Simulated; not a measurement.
Series SiHMe2X: PBE0-D4/def2-SVP single points on relaxed structures, gas phase. Core potentials for I, no spin–orbit coupling. Binding counts from free atoms in the multiplicity of their measured ground term, without zero-point energy. The structures are stationary points that may keep the symmetry of their start.

| species | atoms | state | geometry | HOMO (eV) | LUMO (eV) | gap (eV) | binding per atom (eV) | point group (within 0.1 Å) |
| --- | --- | --- | --- | --- | --- | --- | --- | --- |
| SiHMe2Cl (C2H7ClSi) | 11 | singlet | r2SCAN-D4/def2-SVP | -8.38 | 1.23 | 9.61 | 3.75 | Cs |
| SiHMe2Br (C2H7BrSi) | 11 | singlet | r2SCAN-D4/def2-SVP | -7.95 | 0.77 | 8.72 | 3.70 | Cs |
| SiHMe2I (C2H7ISi) | 11 | singlet | PBE-D4/def2-SVP | -7.29 | -0.08 | 7.22 | 3.64 | Cs |
| SiHMe2F (C2H7FSi) | 11 | singlet | PBE-D4/def2-SVP | -8.83 | 1.51 | 10.34 | 3.90 | Cs |
| SiHMe2(SiH3) (C2H10Si2) | 14 | singlet | PBE-D4/def2-SVP | -7.78 | 0.67 | 8.45 | 3.53 | – |
| SiHMe2(NMe2) (C4H13NSi) | 19 | singlet | PBE-D4/def2-SVP | -5.95 | 1.52 | 7.47 | 3.91 | – |
| SiHMe2(nBu) (C6H16Si) | 23 | singlet | PBE-D4/def2-SVP | -7.93 | 1.58 | 9.52 | 4.03 | – |
| SiHMe2(SiMe3) (C5H16Si2) | 23 | singlet | r2SCAN-D4/def2-SVP | -7.00 | 1.06 | 8.06 | 3.89 | – |
| SiHMe2(OSiMe3) (C5H16OSi2) | 24 | singlet | r2SCAN-D4/def2-SVP | -7.74 | 1.38 | 9.12 | 4.02 | – |
| SiHMe2(NiPr2) (C8H21NSi) | 31 | singlet | r2SCAN-D4/def2-SVP | -5.84 | 1.40 | 7.24 | 4.08 | Cs |
| SiHMe2(N(SiMe3)2) (C8H25NSi3) | 37 | singlet | r2SCAN-D4/def2-SVP | -6.69 | 1.22 | 7.91 | 4.01 | – |

The gap (eV) runs from 7.22 (SiHMe2I) to 10.34 (SiHMe2F).

Timing: 34 of the runs behind this (inputs of 11 to 37 atoms) took 0.75 to 66 s of wall time each (median 4.4 s), on 2 to 4 threads of various AMD EPYC, Arm Neoverse and Intel Xeon processors, plus one NVIDIA H100 GPU for 9 of the runs. The hosts and some GPUs were shared, so the times are rough. The program was a development build.
